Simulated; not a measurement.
Reactions of C$_{2}$H$_{9}$FSi$_{2}$, SMILES `C[SiH2][SiH](C)F`.

Calculated with an electronic-structure code (gas phase, PBE0-D4/def2-TZVP geometries, no zero-point term in ΔE). CBS: MP2 limit from def2 TZ/QZ plus the TZ coupled-cluster correction, frozen cores. This one scheme is used for every species. DFT in def2-TZVPP. For Ge, Se outer-core shells are correlated without core-valence functions, which leaves a few kJ/mol of doubt a bond. Scalar relativity is left out up to krypton. One conformer a species, not always the lowest.

```tsv
reaction	CCSD(T)/CBS(def2) (eV)
`C[SiH2][SiH](C)F` + `NPS[SiH3]` → `C[SiH](F)PN` + `C[SiH2]S[SiH3]`	-0.56
`C[SiH2][SiH](C)F` + `[OH][GeH3]` → `C[SiH2][O][GeH3]` + `C[SiH2]F`	-1.25
`C[SiH2][SiH](C)F` + `[CH3][GeH]([OH])[Cl]` → `C[SiH2][SiH](C)Cl` + `[CH3][GeH]([OH])[F]`	0.35
`C[SiH2][SiH](C)F` + `O[SiH2][SiH](O)Cl` → `C[SiH](F)[SiH2]O` + `C[SiH2][SiH](O)Cl`	-0.01
`C[SiH2][SiH](C)F` + `BSCO` → `BS[SiH2]C` + `C[SiH](F)CO`	-0.89
`C[SiH2][SiH](C)F` + H–F → `C[SiH](F)F` + `C[SiH3]`	-1.74
`C[SiH2][SiH](C)F` + HCl → `C[SiH](F)Cl` + `C[SiH3]`	-1.26
`C[SiH2][SiH](C)F` + H₂Se → `C[SiH](F)[SeH]` + `C[SiH3]`	?
`C[SiH2][SiH](C)F` + `ClC1=C[SiH2]1` → `C[SiH2]C1=C[SiH2]1` + `C[SiH](F)Cl`	?
`C[SiH2][SiH](C)F` + `C[CH2][ZnH]` → `C[SiH](F)[ZnH]` + `CC[SiH2]C`	?
```

(1) Fill in the missing values. (Best estimate.)

Largest T1 diagnostic: 0.014, for `BSCO`.

## Answers

(1) The calculation gave: `C[SiH2][SiH](C)F` + H₂Se → `C[SiH](F)[SeH]` + `C[SiH3]`: -0.85 eV; `C[SiH2][SiH](C)F` + `ClC1=C[SiH2]1` → `C[SiH2]C1=C[SiH2]1` + `C[SiH](F)Cl`: -2.04 eV; `C[SiH2][SiH](C)F` + `C[CH2][ZnH]` → `C[SiH](F)[ZnH]` + `CC[SiH2]C`: -0.36 eV.

Wall-clock times of runs on species here (2 to 14 atoms): PBE0-D4/def2-TZVPP single point (28 runs), 0.15 to 9.1 s each on 2 to 4 threads, plus one NVIDIA H100 GPU for one of the runs; PBE0-D4/def2-TZVP vibrational analysis (22 runs), 1.2 s to 11 min each on 2 to 4 threads. They ran on various AMD EPYC, Arm Neoverse and Intel Xeon processors (where recorded). Some hosts and some GPUs were shared, so the times are rough. The program was a development build.
